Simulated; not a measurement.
Relaxation of C₃H₈OSi (13 atoms, charge 0, multiplicity 1), to a largest force component of 0.02 eV/Å in at most 40 steps.

Method: UKS LDA/STO-3G.

```xyz
13
Properties=species:S:1:pos:R:3:forces:R:3
C -1.787 0.329 0.276 -3.36 3.63 -0.30
Si -0.145 -0.228 0.451 4.33 0.13 -2.61
O 0.255 -1.096 1.760 -1.04 -1.42 2.95
C 0.928 -0.534 -1.063 -4.26 -1.14 -1.15
C 1.222 0.709 -0.363 -1.43 2.51 1.74
H -2.127 1.052 1.085 0.54 -0.96 -0.65
H -2.532 -0.446 0.250 -0.66 -0.83 -0.08
H -1.935 0.956 -0.671 0.52 -1.14 1.10
H 1.215 -1.375 1.862 0.41 0.33 -0.70
H 0.327 -0.463 -1.977 0.64 -0.03 -0.28
H 1.529 -1.381 -0.990 1.94 -1.61 -0.22
H 0.961 1.668 -0.782 0.03 0.42 -0.81
H 2.109 0.775 0.178 2.35 0.10 1.03
```

Problem. Where does it end, and by what steps?

Solution. The forces met the threshold. The force dipped under the threshold on the way, but the program's further checks kept it going. Limits of this set-up: minimal basis. After 12 steps the energy has fallen by 1.142 eV; O3 moved furthest, 0.20 Å.

| step | energy less start (eV) | largest force component (eV/Å) | accepted |
| --- | --- | --- | --- |
| 0 | 0.0000 | 4.334 | yes |
| 1 | -0.9020 | 2.346 | yes |
| 2 | -1.0999 | 0.604 | yes |
| 3 | -1.0792 | 0.792 | no |
| 4 | -1.1324 | 0.128 | yes |
| 5 | -1.1392 | 0.129 | yes |
| 6 | -1.1409 | 0.027 | yes |
| 7 | -1.1415 | 0.025 | yes |
| 8 | -1.1419 | 0.027 | yes |
| 9 | -1.1420 | 0.016 | yes |
| 10 | -1.1421 | 0.017 | yes |
| 11 | -1.1422 | 0.026 | yes |
| 12 | -1.1422 | 0.017 | yes |

```xyz
13
Properties=species:S:1:pos:R:3
C -1.864 0.357 0.307
Si -0.105 -0.218 0.435
O 0.104 -1.095 1.883
C 0.873 -0.575 -1.075
C 1.252 0.755 -0.324
H -2.129 1.020 1.143
H -2.562 -0.492 0.314
H -2.011 0.913 -0.629
H 1.097 -1.359 1.850
H 0.426 -0.450 -2.067
H 1.652 -1.346 -1.077
H 1.034 1.684 -0.863
H 2.255 0.771 0.117
```

Whether the end is a true minimum wasn't checked by a vibrational analysis.

Time of the run: 35 s on 1 thread of Arm Neoverse V1 (shared host), peak memory 0.14 GiB.
